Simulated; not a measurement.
**Worked example: the barrier**

An elementary step of C$_{2}$H$_{7}$ClSi, singlet (C₂H₇ClSi (C[SiH](C)Cl) → C₂H₆Si (C=[SiH]C) + HCl; bonds formed: Cl2–H4; bonds broken: Si1–Cl2, C3–H4). “Start” is the structure reached by relaxing down from the saddle towards the reactants; PBE0-D4/def2-TZVP structures. The saddle:

Si1  (-0.321, 0.547, 0.301)
Cl2  (0.208, 0.003, -2.557)
C3  (1.368, 0.850, 0.194)
H4  (0.922, 0.427, -1.350)
H5  (-1.285, 1.640, 0.056)
C6  (-1.068, -1.103, 0.649)
H7  (1.752, 1.859, 0.091)
H8  (2.100, 0.094, 0.456)
H9  (-1.596, -1.086, 1.607)
H10  (-0.295, -1.871, 0.687)
H11  (-1.786, -1.359, -0.133)
(Å)

Basis: def2-TZVPP and def2-QZVPP; cores frozen in the correlated methods.

Energies in eV:

| quantity | saddle | start |
| --- | --- | --- |
| Hartree–Fock, triple zeta (X = 3) | -22537.31080 | -22541.36621 |
| Hartree–Fock, quadruple zeta (X = 4) | -22538.01325 | -22542.06798 |
| MP2 correlation, X = 3 | -18.82572 | -18.30292 |
| MP2 correlation, X = 4 | -20.24384 | -19.71408 |
| CCSD(T) correlation, X = 3 | -21.11122 | -20.59608 |

Problem. Work out the barrier at the basis limit: extrapolate Hartree–Fock as E(X) = E∞ + A exp(−7.88 √X) and the MP2 correlation as E(X) = E∞ + B X^−2.97 (the exponents that Neese and Valeev fitted for def2-TZVPP and QZVPP), then add CCSD(T) − MP2 in triple zeta.

Solution. Each step is linear, so take the differences first (saddle − start): Hartree–Fock 4.05541 (X = 3) and 4.05473 (X = 4); MP2 correlation -0.52280 and -0.52976; CCSD(T) correlation -0.51514.
Two points give E∞ = E(4) + w [E(4) − E(3)], with w = 1/(exp(7.88 (2 − √3)) − 1) = 0.1377 for Hartree–Fock and w = 1/((4/3)^2.97 − 1) = 0.7407 for the correlation.
Hartree–Fock: 4.05473 + 0.1377 × (-0.00068) = 4.0546 eV.
MP2 correlation: -0.52976 + 0.7407 × (-0.00696) = -0.5349 eV.
CCSD(T) − MP2: -0.51514 − (-0.52280) = 0.0077 eV.
Sum: 4.0546 + (-0.5349) + 0.0077 = 3.5274 eV, or 81.34 kcal/mol. Plain CCSD(T) in triple zeta gives 3.5403 eV, so the larger basis shifts the result by -0.0129 eV.

T1 diagnostic: at most 0.013.

For scale, one of the runs: CCSD(T)/def2-TZVPP, 244 basis functions (an equivalent command: `dft run in.yaml --threads 4`). Time: 99 s of wall clock on 4 CPU threads; the host was shared. Peak host memory: 4.6 GiB.
